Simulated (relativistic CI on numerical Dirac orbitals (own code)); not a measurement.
**Fl LXXXVII: sensitivity of the levels to the model**

Base calculation: Dirac-Coulomb-Breit CI, orbitals from a KLI potential per configuration, model QED (radiative potential, 1s self-energy scaled to tabulated hydrogen-like ionisation energies up to Z = 110 and extrapolated), unscaled Slater integrals.

Configuration list (outside the closed core [Ne] 3s2): 3p6 3d10, 3p6 3d9 4s, 3p6 3d9 4p, 3p6 3d9 4d, 3p5 3d10 4s, 3p6 3d8 4s2, 3p6 3d9 4f, 3p6 3d8 4s 4p, 3p5 3d10 4p, 3p6 3d8 4s 4d, 3p6 3d9 5s, 3p6 3d8 4p2, 3p5 3d9 4s2, 3p5 3d10 4d, 3p6 3d9 5p, 3p6 3d8 4p 4d. Levels of other configurations are missing.

The lowest level and the first level of each name with at least 55 % of one term (blank where a level has no safe partner in the second run):

| Level | Base (eV) | Shift (eV) |
| --- | --- | --- |
| 3p6 3d10 1S_0 | 0.00 | 0.00 |
| 3p6 3d9 4s 3D_3 | 4048.65 | +0.22 |
| 3p6 3d9 4s 1D_2 | 4052.86 | -0.15 |
| 3p6 3d9 4s 3D_1 | 4564.99 | +0.17 |
| 3p6 3d9 4s 3D_2 | 4567.03 | -0.10 |
| 3p6 3d9 4p 3F°_2 | 4772.08 | +0.47 |
| 3p5 3d10 4s 3P°_2 | 5262.13 | +0.74 |
| 3p5 3d10 4s 1P°_1 | 5268.02 | +0.29 |
| 3p6 3d9 4p 3F°_4 | 5360.87 | +0.31 |
| 3p6 3d9 4p 3D°_3 | 5370.65 | -0.61 |
| 3p6 3d9 4p 1P°_1 | 5372.37 | -1.12 |
| 3p6 3d9 4d 1P_1 | 5837.84 | +0.98 |
| 3p6 3d9 4d 3G_5 | 5840.52 | +0.58 |
| 3p6 3d9 4d 3D_3 | 5848.71 | -0.08 |

At this charge energies of transitions that change n are usually good to better than 1 %, and those within a shell (Δn = 0) to a few per cent.

One thing was changed in a second run, which moved the levels as shown. Which?
A. Breit term removed
B. QED terms removed
C. configuration mixing switched off
D. valence Slater integrals scaled by 0.9

D. Valence Slater integrals scaled by 0.9. Scaling acts on the splittings between terms and on the mixing, and leaves the fine structure of pure LS terms nearly alone; in jj coupling it moves the levels of one term differently.

LS names give the leading component of a level, which can be under half, so a name can repeat, a term be missing and a line seem to break the LS rules.

Cost: two timed runs behind this needed 1.2 s of wall time each, on one thread (processor not recorded).
